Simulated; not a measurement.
Gas-phase electronic energies from the program, PBE0-D4/def2-TZVP geometries. CCSD(T)/CBS is the MP2 limit (def2-TZVPP, def2-QZVPP) plus CCSD(T) − MP2 in def2-TZVPP, frozen cores. This one scheme is used for every species. Scalar relativity is left out up to krypton. Each species was taken in one conformer, which may not be the lowest.

Reaction (ligand exchange at a Zn–O bond): `[OH][Zn][SH]` + CH₃SH → `C[S][Zn][SH]` + H₂O

```csv
species,CCSD(T)/CBS(def2) energy (Eh)
`[OH][Zn][SH]`,-2252.58768
CH₃SH,-438.22835
`C[S][Zn][SH]`,-2614.45500
H₂O,-76.37941
```

(1) Work out ΔE.

Largest T1 diagnostic among the species: 0.016.

Results:

(1) ΔE = (-2614.45500) + (-76.37941) − (-2252.58768) − (-438.22835) = -0.01838 Eh = -48.3 kJ/mol.

From BLYP to BHLYP (50 % exact exchange), in def2-TZVPP and without D4, ΔE moves by −7.8 kJ/mol. The D4 term adds −5.3 kJ/mol with B3LYP and −3.1 kJ/mol with PBE0; it sums over pairs of atoms, weighted by their polarisabilities, and B3LYP, whose exchange is more repulsive, gets the larger term. Leaving LDA and LC-ωPBE aside and taking each functional with its dispersion term where it has one, the values, not all of them listed here, spread over 13.7 kJ/mol, from HSE06-D4 to CAM-B3LYP-D4.

B3LYP here is the variant with VWN-RPA as its local correlation; programs differ in this.

Wall-clock times of runs on species here (3 to 8 atoms): CCSD(T)/def2-TZVPP single point (2 runs), 0.3 to 1.4 s each; PBE0-D4/def2-TZVP vibrational analysis (4 runs), 0.8 to 87 s each. They ran on 2 to 4 threads of AMD EPYC 7R13 or Intel Xeon 6975P-C (where recorded). Some hosts were shared with other jobs. The program was a development build.
